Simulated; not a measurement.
Results of a calculation; reference values are marked as such.
Species: Bh III. Configuration: [Rn] 5f14 6d4 7s1. Code: a radial shooting solver on a logarithmic mesh with Libxc functionals. Model: scalar-relativistic Kohn-Sham, PBE, spin-polarised, spherical densities, finite nucleus; open shells are filled with parallel spins first (spin-orbit coupling, left out, can overturn this in heavy ions); Fermi nuclear charge, rms radius 5.97 fm (estimated from 0.836 A^(1/3) + 0.57 fm).

Radial electron density D(r) = 4 pi r^2 rho(r):

r (bohr),D(r) (e/bohr),spin D(r)
0.001893,94.66,0.00325
0.002586,120.2,0.00379
0.003532,144.2,0.00393
0.004787,160.5,0.00333
0.00654,164.1,0.00174
0.008935,153.7,-0.000498
0.01211,141.0,-0.00180
0.01654,147.2,0.000537
0.0226,183.5,0.00960
0.03063,218.3,0.0278
0.04185,206.8,0.0634
0.05717,175.2,0.117
0.0781,199.4,0.127
0.1058,214.0,0.0205
0.1446,156.2,0.00226
0.1975,157.8,0.206
0.2677,152.1,0.102
0.3658,78.18,0.0989
0.4997,65.47,0.458
0.6772,54.97,0.105
0.9252,30.63,0.307
1.264,16.10,1.94
1.727,7.037,2.97
2.34,2.726,2.15
3.197,0.7681,0.740
4.368,0.1046,0.104
5.919,0.004942,0.00494

D(r) has 5 maxima, at r = 0.00604, 0.0334, 0.0969, 0.228, 0.528 bohr, and minima at 0.0133, 0.0595, 0.166, 0.447 bohr, inside which lie 1.79, 10.60, 30.26, 62.99 electrons.

Cost: the run behind this took 0.38 s of wall time on one thread (processor not recorded).
